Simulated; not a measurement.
Species: Tb2+. Configuration: [Xe] 4f9.

Method: scalar-relativistic Kohn-Sham, exchange-only B88, spin-polarised, spherical densities, finite nucleus; open shells are filled with parallel spins first (spin-orbit coupling, left out, can overturn this in heavy ions); Fermi nuclear charge, rms radius 5.06 fm; computed with a radial shooting solver on a logarithmic mesh with Libxc functionals.

Energy parts (eV):
total: -318509.39
kinetic: 342854.00
electron-nucleus: -777651.51
Hartree: 123177.80
exchange: -6889.68

Orbitals (lengths in bohr, moments of r in powers of bohr; <r^-3> diverges for s and p1/2):
| orbital | occ. | eigenvalue (eV) | <r> | <r^-3> | <1/r> |
|---|---|---|---|---|---|
| 1s up | 1 | -51870.23 | 0.02151 | - | 73.09 |
| 1s down | 1 | -51870.23 | 0.02151 | - | 73.09 |
| 2s up | 1 | -8608.886 | 0.09150 | - | 16.97 |
| 2s down | 1 | -8608.848 | 0.09150 | - | 16.97 |
| 2p up | 3 | -7652.244 | 0.08088 | 12100 | 15.81 |
| 2p down | 3 | -7652.218 | 0.08088 | 12100 | 15.81 |
| 3s up | 1 | -1919.385 | 0.2395 | - | 6.234 |
| 3s down | 1 | -1917.460 | 0.2393 | - | 6.239 |
| 3p up | 3 | -1624.305 | 0.2382 | 2555 | 5.853 |
| 3p down | 3 | -1622.388 | 0.2380 | 2559 | 5.858 |
| 3d up | 5 | -1239.320 | 0.2166 | 343.4 | 5.553 |
| 3d down | 5 | -1237.852 | 0.2164 | 344.0 | 5.557 |
| 4s up | 1 | -391.6332 | 0.5416 | - | 2.628 |
| 4s down | 1 | -387.1065 | 0.5416 | - | 2.627 |
| 4p up | 3 | -294.4811 | 0.5738 | 571.1 | 2.412 |
| 4p down | 3 | -289.9862 | 0.5738 | 570.4 | 2.411 |
| 4d up | 5 | -161.1079 | 0.6239 | 64.09 | 2.124 |
| 4d down | 5 | -156.6589 | 0.6245 | 63.92 | 2.122 |
| 5s up | 1 | -61.2256 | 1.319 | - | 1.005 |
| 5s down | 1 | -58.7837 | 1.337 | - | 0.9888 |
| 5p up | 3 | -38.2768 | 1.554 | 74.48 | 0.8401 |
| 5p down | 3 | -36.4873 | 1.584 | 70.15 | 0.8214 |
| 4f up | 7 | -17.1327 | 0.8795 | 8.374 | 1.525 |
| 4f down | 2 | -13.2718 | 0.9387 | 7.948 | 1.475 |

The highest occupied level is 4f down at -13.272 eV. The density falls to 0.001 e/bohr^3 at r = 3.45 bohr. Spin moment in Bohr magnetons: 5. The spin density at the nucleus is 1.15 e/bohr^3 (1s 0.01, 2s -0.76, 3s -12.64, 4s 1.58, 5s 12.97). For comparison, the ionisation energy in NIST's Atomic Spectra Database is 21.82 eV (semi-empirical). In exact Kohn-Sham theory the highest level is minus the ionisation energy, but local and semilocal functionals leave it too shallow, through self-interaction and a potential that decays too fast; potentials with the right tail come closer. The electron density at the nucleus is 7.206e+05 e/bohr^3 (large components only).

The run behind this took 0.35 s of wall time on one thread (processor not recorded).
